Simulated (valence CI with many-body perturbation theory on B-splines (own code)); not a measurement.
Og⁵⁵⁺: input, log and results

Computed by valence CI with perturbative core correlation (CI+MBPT): three valence electrons over a frozen Dirac-Fock core [Kr] 4d10 4f14, a basis of 6 s, 6 p, 5 d, 3 f, 1 g functions for each j, with the one-electron correlation potential Σ1 (screened to all orders), the two-electron term Σ2, the three-electron term Σ3, Breit, model QED; selected single and double excitations, second order for the rest, scaled by the run's own slope (own B-spline code, finite nucleus).

Command, and the settings that its task file holds:

```sh
python run_cv.py task.json out
```

```
atom Og  Z=118  mass_number=295  rms_radius_fm=6.1352
core [Kr] 4d10 4f14
valence 5s2 5p1
avg = 1
basis = S
breit = 1
cap = 10000
capref = 1200
cscale = 1
de = 0.0
dress = 0
ecut = 560.67
eps = 2e-08
extrap = 1
h = 0.27
hh = 1
l2 = 3
lcore = 6
maxit = 60
n2 = 5
natural = 1
nlev = 21
nno = [3, 3, 3, 2, 1]
nroot = 26
nsp = [3, 3, 2, 1, 0]
pt2 = 1
qed = 1
rpa = 1
s1 = 1
s2 = 1
s3 = 1
screen = 1
tol = 2e-05
whole = 1
```

It took 38 s on 1 thread of Arm Neoverse V2, with other jobs on the host.

Log. The first blocks belong to the next ion, which gives the ionisation energy. Fields: 2J, parity (1 odd), roots, reference size, generating configurations, candidates as configurations/state functions, variational space P, stored matrix elements, Davidson steps; e2 is the range of second-order energies in hartree. The first line gives the box (bohr), its intervals, the orbitals and the steps of their self-consistent field. Window is the range of levels sought, series limit the energy at which the first omitted orbital would enter, core excitation an estimate of the first excitation out of the core, left out the lowest levels not solved, and shifts from estimates the range by which levels moved from their first estimate, all in cm⁻¹.

```
rmax 2.7 intervals 56 orbitals 36 references ['5s2 5p', '5s2 5d', '5s 5p2', '5s2 5f', '5s 5p 5d'] scf 2 t 0.9
2J=0 par=0 roots 2 ref 15 generators 2 cand 92/92 P 107/107 nnz 0 it 0
   second order: generators 4 cand 0/0 e2 -0.00000 -0.00000
reference levels 199, estimated 8, window 3505190 1/cm; series limit 9140791, core excitation 4381487
2J=1 par=1 roots 1 ref 18 generators 1 cand 157/178 P 297/428 nnz 0 it 0
2J=1 par=1 roots 1 ref 18 generators 2 cand 384/547 P 340/489 nnz 0 it 0
   second order: generators 4 cand 584/856 e2 -0.00000 -0.00000
2J=1 par=0 roots 2 ref 22 generators 2 cand 177/243 P 565/822 nnz 0 it 0
2J=1 par=0 roots 2 ref 22 generators 5 cand 599/893 P 653/938 nnz 0 it 0
   second order: generators 8 cand 511/777 e2 -0.00000 -0.00000
2J=3 par=1 roots 1 ref 28 generators 2 cand 551/994 P 386/724 nnz 0 it 0
2J=3 par=1 roots 1 ref 28 generators 5 cand 989/2116 P 486/915 nnz 0 it 0
   second order: generators 6 cand 889/1925 e2 -0.00000 -0.00000
left out: unestimated 5270588, estimated 4100941, shifts from estimates -1 to 2
operators 4.6
```

The Davidson iterations converged. The settings are bad on purpose, so the numbers may not be properties of the ion.

The last digits are not significant, and no measured levels were compared; by estimate large intervals hold to a few tenths of a per cent, small ones and those within an open d or f shell to about a per cent. The list stops below the first excitations out of the core. The start configuration was taken from a lighter ion of the sequence.

```
Valence energy                            : -338.5736 hartree
Ionisation energy                         : 2932.3 eV
Reference configurations for the orbitals : 5s2 5p, 5s2 5d, 5s 5p2, 5s2 5f, 5s 5p 5d
Radial orbitals                           : 36
Box radius                                : 2.667 bohr
Largest variational space                 : 938
Lowest levels                             : (5s^2 5p1/2) J=1/2 0.00, (5s 5p1/2^2) J=1/2 1017.7, (5s^2 5p3/2) J=3/2 3195.2 × 10³ cm⁻¹
```

Levels are named by their leading jj configuration (3d3/2^4 stands for four electrons in 3d with j = 3/2), which in mixed levels can hold well under half, so a name can repeat and another be missing.
